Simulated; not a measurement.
An input meant for CoCp(PH3)2 (C5H11CoP2) (charge 0, singlet; with a point charge).

```yaml
crystal:
  periodic: [false, false, false]
  atoms:
    - {symbol: Co, position_ang: [0.000789, 0.013470, -0.135763]}
    - {symbol: C, position_ang: [-1.172473, 0.248294, 1.515712]}
    - {symbol: C, position_ang: [-0.111742, 1.194931, 1.590782]}
    - {symbol: C, position_ang: [1.095936, 0.452221, 1.534184]}
    - {symbol: C, position_ang: [0.780866, -0.955134, 1.522296]}
    - {symbol: C, position_ang: [-0.620996, -1.081466, 1.519957]}
    - {symbol: H, position_ang: [-2.236470, 0.487252, 1.525246]}
    - {symbol: H, position_ang: [-0.209002, 2.276960, 1.654387]}
    - {symbol: H, position_ang: [2.102114, 0.871535, 1.557446]}
    - {symbol: H, position_ang: [1.504546, -1.769125, 1.516946]}
    - {symbol: H, position_ang: [-1.189650, -2.010097, 1.512550]}
    - {symbol: P, position_ang: [1.551709, 0.073488, -1.537980]}
    - {symbol: H, position_ang: [2.732506, -0.708948, -1.343605]}
    - {symbol: H, position_ang: [2.265259, 1.278364, -1.848662]}
    - {symbol: H, position_ang: [1.339580, -0.299887, -2.899632]}
    - {symbol: P, position_ang: [-1.539381, -0.008213, -1.549420]}
    - {symbol: H, position_ang: [-1.296243, -0.339656, -2.917043]}
    - {symbol: H, position_ang: [-2.333073, 1.150409, -1.840325]}
    - {symbol: H, position_ang: [0.000789, 0.063470, 0.164237]}
basis:
  gaussian: {orbitals: def2-mTZVPP, point_charges: [{charge: 0.50, position_ang: [6.311, -0.334, 0.329]}]}
hamiltonian: {xc: {name: SVWN5}}
scf: {omitted_lower_state_checks: [starts]}
```

```sh
$ dft run in.yaml --threads 4 --pin off --events-out ev --progress --plain --max-ram 4787MiB
```

It prints (some lines left out):

```
Functional definition: SVWN5
  name "SVWN5"
  cite "Dirac, Proc. Camb. Phil. Soc. 26, 376 (1930) doi:10.1017/S0305004100016108"
  cite "Slater, Phys. Rev. 81, 385 (1951) doi:10.1103/PhysRev.81.385"
  cite "Vosko, Wilk & Nusair, Can. J. Phys. 58, 1200 (1980) doi:10.1139/p80-159"
  exchange = slater_x
  correlation = vwn5_c
these checks for a lower state are left out or cut short: starts
2407 factors; their error is unknown
mean field evaluation 1: about -61001.5697 eV, gradient 3.4e2 eV
mean field evaluation 2: about -59314.5141 eV, gradient 9.4e2 eV
mean field evaluation 4: about -61028.3121 eV, gradient 2.1e2 eV
mean field evaluation 8: about -61126.6459 eV, gradient 3.3e1 eV
mean field evaluation 16: about -61127.8344 eV, gradient 1.7e-1 eV
mean field -61127.78685751 eV, -2246.4047331114 hartree, gradient 7.1e-5 eV, S^2 0.000000; 0 other end points of the search recorded, 0 dependent functions left out
reference -61127.78690493 eV, -2246.4047348541 hartree; 49, 49 occupied and 188, 188 virtual orbitals, 2407 factors
Total energy: -61127.78690493 eV, -2246.4047348541 hartree
Checks for a lower state left out: starts
```

In this input one atom was put on top of another. Self-consistency was reached. The result belongs to that input, not to the species as meant.

Cost: the run behind this (19 atoms in its input) took 3.4 s (wall time) on 4 threads of Arm Neoverse V1. The host was shared, and the program was a development build.
